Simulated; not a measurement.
No3+, configuration [Xe] 4f14 5d10 5f13 6s1.5 6p6 6d0.5 (fractional occupations, a model configuration). All-electron calculation, Dirac Kohn-Sham, revPBE, spin-unpolarised, spherical densities, point nucleus; open shells fill j = l - 1/2 first. Program: a radial shooting solver on a logarithmic mesh with Libxc functionals.

Unscreened Slater integrals over Kohn-Sham orbitals (cm^-1). Large and small components are both included. Empty in this configuration: 6d5/2.

| integral | value |
|---|---|
| F0(6d3/2,6d3/2) | 90695 |
| F2(6d3/2,6d3/2) | 48441 |
| F0(6d3/2,5f7/2) | 112040 |
| F2(6d3/2,5f7/2) | 35868 |
| G3(6d3/2,5f7/2) | 14599 |
| G5(6d3/2,5f7/2) | 11088 |
| F0(6d3/2,5f5/2) | 112490 |
| F2(6d3/2,5f5/2) | 34951 |
| G1(6d3/2,5f5/2) | 17381 |
| G3(6d3/2,5f5/2) | 13569 |
| F0(6d3/2,6p3/2) | 103550 |
| F2(6d3/2,6p3/2) | 51556 |
| G1(6d3/2,6p3/2) | 60267 |
| G3(6d3/2,6p3/2) | 37617 |
| F0(6d3/2,6d5/2) | 88434 |
| F2(6d3/2,6d5/2) | 47163 |
| G2(6d3/2,6d5/2) | 47025 |
| G4(6d3/2,6d5/2) | 31359 |
| F0(5f7/2,5f7/2) | 196690 |
| F2(5f7/2,5f7/2) | 97530 |
| F4(5f7/2,5f7/2) | 63742 |
| F6(5f7/2,5f7/2) | 46841 |
| F0(5f7/2,5f5/2) | 199560 |
| F2(5f7/2,5f5/2) | 99016 |
| F4(5f7/2,5f5/2) | 64756 |
| G2(5f7/2,5f5/2) | 98828 |
| G4(5f7/2,5f5/2) | 64656 |
| G6(5f7/2,5f5/2) | 47536 |
| F0(5f7/2,6p3/2) | 145890 |
| F2(5f7/2,6p3/2) | 60787 |
| G2(5f7/2,6p3/2) | 35930 |
| G4(5f7/2,6p3/2) | 27024 |
| F0(5f7/2,6d5/2) | 107290 |
| F2(5f7/2,6d5/2) | 32615 |
| F4(5f7/2,6d5/2) | 16675 |
| G1(5f7/2,6d5/2) | 15920 |
| G3(5f7/2,6d5/2) | 12483 |
| G5(5f7/2,6d5/2) | 9550.0 |
| F0(5f5/2,5f5/2) | 202550 |
| F2(5f5/2,5f5/2) | 100660 |
| F4(5f5/2,5f5/2) | 65900 |
| F0(5f5/2,6p3/2) | 146910 |
| F2(5f5/2,6p3/2) | 59976 |
| G2(5f5/2,6p3/2) | 33989 |
| G4(5f5/2,6p3/2) | 25790 |
| F0(5f5/2,6d5/2) | 107690 |
| F2(5f5/2,6d5/2) | 31728 |
| F4(5f5/2,6d5/2) | 15965 |
| G1(5f5/2,6d5/2) | 14431 |
| G3(5f5/2,6d5/2) | 11558 |
| G5(5f5/2,6d5/2) | 8905.0 |
| F0(6p3/2,6p3/2) | 126220 |
| F2(6p3/2,6p3/2) | 69211 |
| F0(6p3/2,6d5/2) | 99948 |
| F2(6p3/2,6d5/2) | 48318 |
| G1(6p3/2,6d5/2) | 54076 |
| G3(6p3/2,6d5/2) | 33844 |
| F0(6d5/2,6d5/2) | 86374 |
| F2(6d5/2,6d5/2) | 46195 |
| F4(6d5/2,6d5/2) | 30797 |

The calculation behind this needed 0.26 s of wall time on one thread (processor not recorded).
